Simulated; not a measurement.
Values are calculated unless marked as measured or tabulated.
Task: Neutral uranium: order these configurations by energy. Level of theory: scalar-relativistic Kohn-Sham, BLYP, spin-polarised, spherical densities, finite nucleus; Fermi nuclear charge, rms radius of each element as measured or else 0.836 A^(1/3) + 0.57 fm (a radial shooting solver on a logarithmic mesh with Libxc functionals). Open shells are filled with parallel spins first. [Rn] 5f2 6d1 7s2 7p1; [Rn] 5f2 6d2 7s2; [Rn] 5f3 6d1 7s2; [Rn] 5f3 7s2 7p1; [Rn] 5f4 6d1 7s1; [Rn] 5f4 7s1 7p1; [Rn] 5f4 7s2; [Rn] 5f5 7s1.

Result: From the lowest, in eV above it: [Rn] 5f4 7s2 0.000; [Rn] 5f3 6d1 7s2 0.377; [Rn] 5f4 6d1 7s1 1.616; [Rn] 5f3 7s2 7p1 2.126; [Rn] 5f4 7s1 7p1 2.391; [Rn] 5f2 6d2 7s2 2.685; [Rn] 5f5 7s1 2.949; [Rn] 5f2 6d1 7s2 7p1 5.240.

Run times: 8 timed runs behind this took 0.27 to 2.8 s of wall time each (median 0.29 s), on one thread (processor not recorded).
